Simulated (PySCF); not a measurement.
**How the electrostatic solvation energy scales with the dielectric constant**

System: H4BFOSi (SMILES OB(F)[SiH3]), singlet, geometry from GFN2-xTB. Level: M062X/6-31G run with PySCF. Sums are taken with unrounded values, so a last digit can differ.

IEF-PCM at a fixed geometry gives E(solvent) - E(gas) = -5.49 kcal/mol in acetonitrile (ε = 35.688). Other solvents: 2-propanol (ε = 19.264), tetrahydrofuran (ε = 7.4257).

Task: Estimate the other solvents by scaling with f(ε) = (ε - 1)/(2ε + 1) (Onsager, for a dipole).

Result: f = 0.4793 for acetonitrile; each estimate is -5.49 × f(ε)/0.4793.
| solvent | f(ε) | estimate (kcal/mol) | IEF-PCM run (kcal/mol) |
|---|---|---|---|
| 2-propanol | 0.4621 | -5.29 | -5.28 |
| tetrahydrofuran | 0.4054 | -4.64 | -4.58 |
The scaling leaves out higher multipoles, the cavity's shape and the solute's polarisation. Cavity and dispersion terms are in neither column.
